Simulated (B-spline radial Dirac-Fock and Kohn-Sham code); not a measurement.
# Am²⁶⁺: eigenvalues, ΔSCF and the reference

System: americium as Am²⁶⁺ in the configuration [Xe] 4f14 5d1.

The density-functional columns are spherical, spin-unpolarised Dirac-Kohn-Sham results without Breit or QED terms: −ε is minus the orbital energy of the initial state and ΔSCF the difference of two total energies. The reference in the last column comes from Dirac-Fock energy differences between relaxed states, corrected for Breit and QED terms. All numbers are from a radial B-spline solver, in eV; a selection of levels is shown. The Kohn-Sham columns are given as differences from the reference. For the 1s level of heavy atoms much of the gap between ΔSCF and the reference is the Breit and QED part, -825.1 eV here; for other levels the error of the functional can be larger.

| level | LDA −ε − DF | LDA ΔSCF − DF | Dirac-Fock |
| --- | --- | --- | --- |
| 1s | -2.0 | +824.8 | 125673.2 |
| 2s | -198.2 | -27.1 | 24514.9 |
| 2p1/2 | -118.9 | +102.5 | 23653.1 |
| 2p3/2 | -167.6 | +3.6 | 19211.5 |
| 3s | -132.1 | -71.4 | 6829.6 |
| 3p1/2 | -105.9 | -40.8 | 6440.0 |
| 3p3/2 | -108.2 | -51.4 | 5397.0 |
| 3d3/2 | -82.4 | -15.9 | 4789.6 |
| 3d5/2 | -85.8 | -22.1 | 4584.3 |
| 4s | -81.1 | -48.7 | 2296.3 |
| 4p1/2 | -69.5 | -36.9 | 2117.8 |
| 4p3/2 | -68.3 | -38.3 | 1835.8 |
| 4d3/2 | -51.8 | -21.3 | 1551.7 |
| 4d5/2 | -51.6 | -21.9 | 1500.0 |
| 4f5/2 | -31.4 | -0.4 | 1127.9 |
| 4f7/2 | -31.9 | -1.2 | 1114.3 |
| 5s | -25.3 | -6.4 | 985.5 |
| 5p1/2 | -15.0 | +3.5 | 904.7 |
| 5p3/2 | -15.7 | +1.4 | 823.0 |
| 5d | -13.8 | +2.2 | 702.4 |

Values without a named source are computed, but for edge energies of neutral atoms, which are taken from tables.
